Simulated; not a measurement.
Ge4+, configuration [Ne] 3s2 3p5.75 3d10 4s0.25 (fractional occupations, a model configuration).

All-electron calculation, scalar-relativistic Kohn-Sham, PBE, spin-polarised, spherical densities, finite nucleus; open shells are filled with parallel spins first; Fermi nuclear charge, rms radius 4.0742 fm. Program: a radial shooting solver on a logarithmic mesh with Libxc functionals.

Energy parts (eV):
part                       energy
total                  -56979.525
kinetic                 58014.055
electron-nucleus      -135870.793
Hartree                 23003.372
exchange-correlation    -2126.158

Orbitals (lengths in bohr, moments of r in powers of bohr; <r^-3> diverges for s and p1/2; r(max) is where P^2 peaks):
| orbital | occ. | eigenvalue (eV) | r(max) | <1/r> | <r^2> | <r^-3> |
|---|---|---|---|---|---|---|
| 1s up | 1 | -11015.77 | 0.03073 | 32.38 | 0.002973 | - |
| 1s down | 1 | -11015.57 | 0.03073 | 32.38 | 0.002973 | - |
| 2s up | 1 | -1424.630 | 0.1760 | 7.108 | 0.05202 | - |
| 2s down | 1 | -1424.502 | 0.1760 | 7.108 | 0.05201 | - |
| 2p up | 3 | -1251.788 | 0.1412 | 6.969 | 0.04133 | 995.2 |
| 2p down | 3 | -1251.593 | 0.1412 | 6.969 | 0.04133 | 995.1 |
| 3s up | 1 | -220.7409 | 0.5420 | 2.289 | 0.4465 | - |
| 3s down | 1 | -220.2789 | 0.5421 | 2.288 | 0.4466 | - |
| 3p up | 3 | -167.7763 | 0.5425 | 2.138 | 0.4866 | 135.6 |
| 3p down | 2.75 | -167.3170 | 0.5426 | 2.138 | 0.4867 | 135.5 |
| 3d up | 5 | -80.8649 | 0.5014 | 1.818 | 0.6324 | 14.69 |
| 3d down | 5 | -80.4435 | 0.5013 | 1.819 | 0.6319 | 14.70 |
| 4s up | 0.25 | -53.4384 | 1.564 | 0.7541 | 3.471 | - |
| 4s down | 0 | -52.8850 | 1.564 | 0.7569 | 3.441 | - |
| 4p up | 0 | -41.9992 | 1.764 | 0.6573 | 4.484 | 14.97 |
| 4p down | 0 | -41.3638 | 1.761 | 0.6620 | 4.422 | 15.23 |

The highest occupied level is 4s up at -53.438 eV. The density falls to 0.001 e/bohr^3 at r = 2.57 bohr. Spin moment in Bohr magnetons: 0.5. The electron density at the nucleus is 3.207e+04 e/bohr^3 (large components only). The spin density at the nucleus is 7.061 e/bohr^3 (1s -0.232, 2s 0.111, 3s 0.130, 4s 7.051).

The run behind this took 0.17 s of wall time on one thread (processor not recorded).
